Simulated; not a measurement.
Reactions of C3H7ClO (`COCCCl`).

Gas-phase electronic energies from the program, PBE0-D4/def2-TZVP geometries. CCSD(T)/CBS adds triple-zeta CCSD(T) − MP2 to the extrapolated MP2 energy (def2 sets, frozen cores). This one scheme is used for every species. Elements past krypton have def2 core potentials. For I, Te outer-core shells are correlated without core-valence functions, which leaves a few kJ/mol of doubt a bond. Each species was taken in one conformer, which may not be the lowest.

Question: Order these by ΔE at CCSD(T)/CBS, lowest first. (Estimate.)
A. `COCCCl` + `O[SiH2][SiH3]` → `O[SiH2][SiH2]CCl` + `COC`
B. `COCCCl` + H₂ → `CCCl` + CH₃OH
C. `COCCCl` + H₂Te → `ClC[TeH]` + `COC`
D. `COCCCl` + HI → `ClCCI` + CH₃OH
E. `COCCCl` + H₂ → `CCOC` + HCl

Answer: B (-95.2 kJ/mol), E (-85.3 kJ/mol), D (-38.2 kJ/mol), A (-16.2 kJ/mol), C (+17.0 kJ/mol).

Largest T1 diagnostic: 0.012, for `O[SiH2][SiH3]`.

Wall times of runs on species here: PBE0-D4/def2-TZVP vibrational analysis (11 runs), 0.15 s to 5.2 min each. They ran on 2 to 4 threads of AMD EPYC 7R13 or Arm Neoverse V1 (where recorded). Some shared hosts; development build.
